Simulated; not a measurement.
All-electron atom: the terbium ion Tb0.5+ in [Xe] 4f9.5 6s1 (fractional occupations, a model configuration).

Method: Dirac Kohn-Sham, PBE, spin-unpolarised, spherical densities, point nucleus; open shells are shared between the two j in proportion to 2j + 1; computed with a radial shooting solver on a logarithmic mesh with Libxc functionals.

Energy parts (hartree):
| part | energy |
|---|---|
| total | -11718.7551 |
| kinetic | 12818.2882 |
| electron-nucleus | -28851.1840 |
| Hartree | 4571.4788 |
| exchange-correlation | -257.3381 |

Orbitals (lengths in bohr, moments of r in powers of bohr):
1s1/2: occ. 2; eigenvalue (hartree) -1903.826; <1/r> 73.13; <r^2> 0.0006315
2s1/2: occ. 2; eigenvalue (hartree) -315.4109; <1/r> 17.48; <r^2> 0.009827
2p1/2: occ. 2; eigenvalue (hartree) -299.7090; <1/r> 17.45; <r^2> 0.007124
2p3/2: occ. 4; eigenvalue (hartree) -272.2703; <1/r> 15.35; <r^2> 0.008354
3s1/2: occ. 2; eigenvalue (hartree) -69.93339; <1/r> 6.379; <r^2> 0.06536
3p1/2: occ. 2; eigenvalue (hartree) -63.11206; <1/r> 6.293; <r^2> 0.06079
3p3/2: occ. 4; eigenvalue (hartree) -57.44715; <1/r> 5.760; <r^2> 0.06780
3d3/2: occ. 4; eigenvalue (hartree) -45.70847; <1/r> 5.640; <r^2> 0.05393
3d5/2: occ. 6; eigenvalue (hartree) -44.47257; <1/r> 5.508; <r^2> 0.05589
4s1/2: occ. 2; eigenvalue (hartree) -13.83343; <1/r> 2.663; <r^2> 0.3313
4p1/2: occ. 2; eigenvalue (hartree) -11.16216; <1/r> 2.555; <r^2> 0.3482
4p3/2: occ. 4; eigenvalue (hartree) -9.90269; <1/r> 2.373; <r^2> 0.3871
4d3/2: occ. 4; eigenvalue (hartree) -5.50822; <1/r> 2.151; <r^2> 0.4442
4d5/2: occ. 6; eigenvalue (hartree) -5.28102; <1/r> 2.106; <r^2> 0.4598
5s1/2: occ. 2; eigenvalue (hartree) -1.76468; <1/r> 0.9959; <r^2> 2.015
5p1/2: occ. 2; eigenvalue (hartree) -1.05742; <1/r> 0.8673; <r^2> 2.633
5p3/2: occ. 4; eigenvalue (hartree) -0.90185; <1/r> 0.8010; <r^2> 3.030
6s1/2: occ. 1; eigenvalue (hartree) -0.20286; <1/r> 0.3048; <r^2> 19.16
4f5/2: occ. 4.07143; eigenvalue (hartree) -0.12469; <1/r> 1.485; <r^2> 1.314
4f7/2: occ. 5.42857; eigenvalue (hartree) -0.09700; <1/r> 1.454; <r^2> 1.466

The highest occupied level is 4f7/2 at -2.640 eV. The density falls to 0.001 e/bohr^3 at r = 4.62 bohr. Summed over all electrons, <r^2> = 62.47 bohr^2, which gives a Langevin (diamagnetic) susceptibility term of -49.5 x 10^-6 cm^3/mol.

Time and hardware: the calculation behind this took 0.22 s on one thread (processor not recorded).
